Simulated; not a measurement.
Db V, 101 electrons, occupied as [Xe] 4f14 5d10 5f14 6s1.75 6p6 6d1 7s0.25 (fractional occupations, a model configuration). Method: non-relativistic Kohn-Sham, BP86, spin-polarised, spherical densities, point nucleus; open shells are filled with parallel spins first (spin-orbit coupling, left out, can overturn this in heavy ions); relativity is left out, which matters for an element this heavy; computed with a radial shooting solver on a logarithmic mesh with Libxc functionals.

X-ray form factor f0, the Fourier transform of the density (f0(0) = 101):

sin(theta)/lambda (1/angstrom)  f0 (electrons)
0.05                                   100.124
0.1                                     97.650
0.15                                    93.967
0.2                                     89.540
0.25                                    84.782
0.3                                     80.004
0.4                                     71.097
0.5                                     63.470
0.6                                     57.067
0.8                                     47.112
1                                       40.030
1.25                                    33.778
1.5                                     28.895
2                                       20.872

Cost: the run behind this took 0.4 s on one thread (processor not recorded).
